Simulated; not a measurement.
Reactions of `[BH2][Al]1[CH2][NH]1`.

Program: an electronic-structure code. Geometries: PBE0-D4/def2-TZVP. ΔE: electronic, gas phase. CCSD(T)/CBS is the MP2 limit (def2-TZVPP, def2-QZVPP) plus CCSD(T) − MP2 in def2-TZVPP, frozen cores. This one scheme is used for every species. Functionals use def2-TZVPP. Elements past krypton have def2 core potentials. For As, Sn outer-core shells are correlated without core-valence functions, which leaves a few kJ/mol of doubt a bond. Scalar relativity is left out up to krypton. Each species was taken in one conformer, which may not be the lowest.

| reaction | HF/CBS(def2) (kJ/mol) | ωB97M-V (kJ/mol) |
| --- | --- | --- |
| `[BH2][Al]1[CH2][NH]1` + `FC([SiH3])S` → `BSC(F)[SiH3]` + `[CH2]1[NH][AlH]1` | -108 | -119 |
| `[BH2][Al]1[CH2][NH]1` + `FC1N[SiH2]1` → `BN1[SiH2]C1F` + `[CH2]1[NH][AlH]1` | -158 | -159 |
| `[BH2][Al]1[CH2][NH]1` + `C#[C][SnH3]` → `[BH2][SnH2][C]#C` + `[CH2]1[NH][AlH]1` | -9 | -11 |
| `[BH2][Al]1[CH2][NH]1` + `O[Si](O)(O)O` → `BO[Si](O)(O)O` + `[CH2]1[NH][AlH]1` | -161 | -156 |
| `[BH2][Al]1[CH2][NH]1` + `CB[SiH2]S` → `BS[SiH2]BC` + `[CH2]1[NH][AlH]1` | -101 | -117 |
| `[BH2][Al]1[CH2][NH]1` + `N[AsH2]` → `B[AsH]N` + `[CH2]1[NH][AlH]1` | -29 | -39 |

(1) Give the CCSD(T)/CBS values in the same order. (An estimate is asked.)

Largest T1 diagnostic: 0.016, for `[BH2][Al]1[CH2][NH]1`.

Answers

(1) Computed: -116, -153, -13, -149, -115, -41 kJ/mol.

Wall times of runs on species here (6 to 13 atoms): PBE0-D4/def2-TZVPP single point (14 runs), 1.3 to 6.5 s each; PBE0-D4/def2-TZVP vibrational analysis (12 runs), 42 s to 4.1 min each. They ran on 2 to 4 threads of various Arm Neoverse and Intel Xeon processors (where recorded). Some hosts were shared with other jobs. The program was a development build.
